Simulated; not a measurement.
All-electron atom: Cm32+ in [Kr] 4d10 4f14 5s2 5p2.

Method: scalar-relativistic Kohn-Sham, exchange-only LDA, spin-polarised, spherical densities, point nucleus; open shells are filled with parallel spins first (spin-orbit coupling, left out, can overturn this in heavy ions); computed with a radial shooting solver on a logarithmic mesh with Libxc functionals.

Energy parts (hartree):
| part | energy |
|---|---|
| total | -30739.7716 |
| kinetic | 37012.5043 |
| electron-nucleus | -76293.1419 |
| Hartree | 8989.5418 |
| exchange | -448.6758 |

Orbitals (lengths in bohr, moments of r in powers of bohr):
orbital,occ.,eigenvalue (hartree),<r^2>,<1/r>
1s up,1,-4772.279,0.0002311,133.3
1s down,1,-4772.248,0.0002311,133.3
2s up,1,-935.7332,0.003432,31.41
2s down,1,-935.7150,0.003432,31.41
2p up,3,-771.0080,0.003148,25.51
2p down,3,-770.9839,0.003148,25.51
3s up,1,-264.9670,0.02196,11.54
3s down,1,-264.9471,0.02196,11.54
3p up,3,-219.7061,0.02397,9.894
3p down,3,-219.6847,0.02397,9.894
3d up,5,-183.3219,0.02000,9.136
3d down,5,-183.3014,0.02000,9.136
4s up,1,-93.55985,0.09912,5.087
4s down,1,-93.52614,0.09907,5.088
4p up,3,-78.64863,0.1163,4.430
4p down,3,-78.60977,0.1162,4.432
4d up,5,-64.70356,0.1243,4.022
4d down,5,-64.65923,0.1240,4.025
4f up,7,-50.36056,0.1159,3.708
4f down,7,-50.31544,0.1154,3.712
5s up,1,-44.34151,0.3607,2.525
5s down,1,-44.13361,0.3594,2.533
5p up,2,-38.87606,0.4271,2.254
5p down,0,-38.64579,0.4262,2.259

The highest occupied level is 5p up at -1057.9 eV. The density falls to 0.001 e/bohr^3 at r = 1.33 bohr. Spin moment in Bohr magnetons: 2. For comparison, the ionisation energy in NIST's Atomic Spectra Database is 1140 eV (theoretical). In exact Kohn-Sham theory the highest level is minus the ionisation energy, but local and semilocal functionals leave it too shallow, through self-interaction and a potential that decays too fast; potentials with the right tail come closer. Summed over all electrons, <r^2> = 5.745 bohr^2, which gives a Langevin (diamagnetic) susceptibility term of -4.55 x 10^-6 cm^3/mol.

The calculation behind this needed 0.34 s of wall time on one thread (processor not recorded).
